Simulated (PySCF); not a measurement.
Highest orbital energy against ionisation energy along the alkaline earths

Calculated with PySCF 2.14, no spin-orbit coupling. Each cell gives −ε(HOMO) / ΔSCF in eV; NIST values include spin-orbit coupling, (s) semi-empirical, (t) theoretical.

```
                          species              UHF              LDA              PBE             PBE0           r2SCAN  NIST (lowest levels)
Be⁺ (ANO-RCC-VTZP, spin-free X2C)  18.131 / 18.129  14.290 / 18.245  14.461 / 18.489  15.473 / 18.453  14.607 / 18.176                18.211
Mg⁺ (ANO-RCC-VTZP, spin-free X2C)  14.749 / 14.736  12.002 / 15.339  11.915 / 15.331  12.719 / 15.232  12.053 / 15.020                15.035
Ca⁺ (ANO-RCC-VTZP, spin-free X2C)  11.377 / 11.356   9.517 / 12.144   9.354 / 12.021   9.960 / 11.910   9.426 / 11.710                11.872
Sr⁺ (ANO-RCC-VTZP, spin-free X2C)  10.476 / 10.447   8.874 / 11.355   8.679 / 11.185   9.234 / 11.060   8.745 / 10.866                11.030
Ba⁺ (ANO-RCC-VTZP, spin-free X2C)    9.352 / 9.324   8.088 / 10.210   7.882 / 10.045    8.351 / 9.922    7.931 / 9.738                10.004
Ra⁺ (ANO-RCC-VTZP, spin-free X2C)    9.491 / 9.438   8.165 / 10.457   7.956 / 10.257   8.458 / 10.127    8.059 / 9.948                10.147
```

**Question.** How far is −ε(HOMO) from ΔSCF on average for each method, and why?

**Answer.** UHF 0.02 eV; LDA -2.80 eV; PBE -2.85 eV; PBE0 -2.08 eV; r2SCAN -2.44 eV. Hartree-Fock orbital energies lack relaxation and so exceed the ΔSCF value; semilocal functionals have convex E(N) from self-interaction, so their HOMO lies far too high; exact exchange moves hybrids part of the way back.
